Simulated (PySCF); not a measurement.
**Computed properties of Al(H)2(F)(OH2) (AlFH4O), SMILES O.[F][AlH2] (of its parts, which are bonded in the computed structure), neutral, multiplicity 1**

Al(H)2(F)(OH2) (AlFH₄O), SMILES O.[AlH2][F] (of its parts, which are bonded in the computed structure), neutral, multiplicity 1. Geometry: PBE0-D3(BJ)/def2-TZVP. Other conformers were not sampled. All values are computed for the isolated molecule unless a solvent is named; none is compared with measurement here.

**Structure.** All 15 harmonic modes at PBE0-D3(BJ)/def2-TZVP (PySCF) are real, so it is a minimum.

**Vibrations.** The strongest infrared lines (harmonic, unscaled, degenerate partners summed) lie at 819 cm⁻¹ (308 km/mol, H 52 %, Al 30 %, F 17 %), 1893 cm⁻¹ (246 km/mol, H 96 %), 643 cm⁻¹ (218 km/mol, H 82 %, Al 9 %). The softest mode is at 141 cm⁻¹ and the zero-point energy is 26.1 kcal/mol.

**Electronic structure.** HF/def2-TZVPD (PySCF) places the frontier levels at -11.07 and 0.89 eV, a gap of 11.96 eV, and gives a dipole moment of 4.48 D and a mean polarisability of 32.8 bohr³.

**Excitations.** TDA-B3LYP/def2-SVPD (PySCF) has S1 at 5.65 eV (219 nm, f = 0.003, weak); the most intense of the 10 singlets computed lies at 8.02 eV (f = 0.19). T1 (TDA) is at 5.48 eV, 0.17 eV under S1. No vertical singlet excitation falls in the visible range (under 3.1 eV).

**NMR.** GIAO shifts at HF/pcSseg-2 (PySCF) (non-relativistic, atoms alike by connectivity averaged): ¹H from 4.1 to 4.3 ppm against TMS; ¹⁹F at -150.4 ppm against CFCl3.
